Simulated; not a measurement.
Species: Kr V. Configuration: [Ar] 3d10 4s1 4p2 4f1 (not the ground configuration).

Calculated with a radial shooting solver on a logarithmic mesh with Libxc functionals: scalar-relativistic Kohn-Sham, PBEsol, spin-polarised, spherical densities, finite nucleus; open shells are filled with parallel spins first; Fermi nuclear charge, rms radius 4.1884 fm.

Energy parts (eV):
part                       energy
total                  -75698.620
kinetic                 77428.944
electron-nucleus      -180610.526
Hartree                 30006.972
exchange-correlation    -2524.010

Orbitals (lengths in bohr, moments of r in powers of bohr; r(90%) holds 90 % of the orbital's charge):
orbital	occ.	eigenvalue (eV)	r(90%)
1s up	1	-14215.83	0.0742
1s down	1	-14215.44	0.0742
2s up	1	-1929.469	0.284
2s down	1	-1929.237	0.284
2p up	3	-1714.306	0.261
2p down	3	-1713.986	0.261
3s up	1	-328.8082	0.788
3s down	1	-328.2784	0.786
3p up	3	-260.2265	0.822
3p down	3	-259.6183	0.820
3d up	5	-146.5346	0.901
3d down	5	-145.7591	0.891
4s up	1	-80.3803	2.02
4s down	0	-74.9534	2.00
4p up	2	-63.3530	2.26
4p down	0	-57.6466	2.23
4f up	1	-20.4796	4.45

The highest occupied level is 4f up at -20.480 eV. The configuration is held as typed, so some empty levels lie below it. The electron density at the nucleus is 5.002e+04 e/bohr^3 (large components only). The density falls to 0.001 e/bohr^3 at r = 3.96 bohr. Summed over all electrons, <r^2> = 24.30 bohr^2, which gives a Langevin (diamagnetic) susceptibility term of -19.2 x 10^-6 cm^3/mol. The spin density at the nucleus is 57.43 e/bohr^3 (1s -0.13, 2s 0.23, 3s -0.30, 4s 57.62).

The calculation behind this needed 0.18 s of wall time on one thread (processor not recorded).
